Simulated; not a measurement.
Clusters of 10 atoms, binary: PBE-D4/def2-SVP single points on relaxed structures, gas phase. Each cluster is the lowest isomer that a short search found in that spin, judged at the geometry's level, and lower ones may exist. Core potentials for Te, no spin–orbit coupling. HOMO and LUMO are taken over both spins. Binding counts from free atoms in the multiplicity of their measured ground term, without zero-point energy. Singlets are spin-restricted. Levels of anions in sets without diffuse functions are rough. A dash marks a value that wasn't run or was left out as unsound. The structures are stationary points that may keep the symmetry of their start. Remarks come from the PBE and PBE0 runs and from stability tests at other levels; not every state was tested.

```tsv
species	atoms	state	geometry	HOMO (eV)	LUMO (eV)	gap (eV)	binding per atom (eV)	lowest of the spins relaxed	point group (within 0.1 Å)	remarks
B8C2	10	singlet	PBE0-D4/def2-SVP	-6.69	-4.65	2.04	5.55	–	Cs	restricted SCF unstable in HF
Si2B8	10	singlet	PBE-D4/def2-SVP	-5.90	-4.56	1.34	4.91	–	C2v	restricted SCF unstable in HF
Al8Si2⁻	10	doublet	PBE-D4/def2-SVP	-1.12	-0.42	0.70	–	doublet, of doublet/quartet	–	–
P3Se7	10	doublet	r2SCAN-D4/def2-SVP	-5.52	-5.12	0.40	2.90	–	–	–
Ge3Te7	10	singlet	PBE-D4/def2-SVP	-4.74	-3.92	0.82	2.76	–	–	–
AsSe9⁻	10	singlet	PBE-D4/def2-SVP	-1.48	0.36	1.84	–	–	–	–
```

(1) Estimate the rows for Si4C6 (singlet, PBE-D4/def2-SVP geometry); Si4Ge6 (singlet, PBE-D4/def2-SVP geometry).

(1) 
| species | atoms | state | geometry | HOMO (eV) | LUMO (eV) | gap (eV) | binding per atom (eV) | lowest of the spins relaxed | point group (within 0.1 Å) | remarks |
| --- | --- | --- | --- | --- | --- | --- | --- | --- | --- | --- |
| Si4C6 | 10 | singlet | PBE-D4/def2-SVP | -5.18 | -3.82 | 1.36 | 5.37 | – | Cs | restricted SCF unstable in HF |
| Si4Ge6 | 10 | singlet | PBE-D4/def2-SVP | -5.32 | -3.76 | 1.55 | 3.58 | – | – | – |

The gap (eV) runs from 0.40 (P3Se7) to 2.04 (B8C2).

Cost: 31 of the runs behind this (inputs of 10 atoms) took 1.5 s to 4.4 min of wall time each (median 26 s), on 4 to 6 threads of various Arm Neoverse and Intel Xeon processors. Among them: PBE-D4/def2-SVP single point (15 runs), 1.5 to 65 s each on 4 to 6 threads; PBE0-D4/def2-SVP relaxation, 26 s on 4 threads; PBE0-D4/def2-SVP single point (4 runs), 16 to 95 s each on 4 to 6 threads; PBE-D4/def2-SVP relaxation (6 runs), 25 s to 4.4 min each on 4 threads; r2SCAN-D4/def2-SVP relaxation, 4.2 min on 6 threads. The times give a sense of scale, and aren't a controlled comparison. The hosts were shared with other jobs. The program was a development build.
